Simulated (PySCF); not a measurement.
Isomers of CH6B2O. All species are isolated molecules in the gas phase. One relaxed conformer stands for each flexible species; it need not be the lowest. Strings in code marks are SMILES.

The S1–T1 gap (TDA) from two functionals at the same geometries (B3LYP-D3(BJ)/def2-TZVP), both in PySCF: PBE-D3(BJ)/def2-TZVP and M06-2X/def2-TZVP. Excitations are Tamm–Dancoff values on a coarser integration grid. The basis has no diffuse functions, so Rydberg states are missing or too high.

```
species     PBE-D3(BJ)/def2-TZVP (eV)
----------  -------------------------
`BOCB`                           0.07
`BOBC`                           0.55
`B(CO)B`                         0.17
`B(B)(O)C`                       0.74
```

Problem. What does M06-2X/def2-TZVP give for each?

Solution. 
- `BOCB`: 0.43
- `BOBC`: 0.42
- `B(CO)B`: 0.62
- `B(B)(O)C`: 0.63
Over these rows, drawn at random from the members with no instability flagged (it was tested for open shells, ions and some series alone), PBE minus M06-2X: mean -0.14 eV, from -0.45 eV to +0.13 eV.
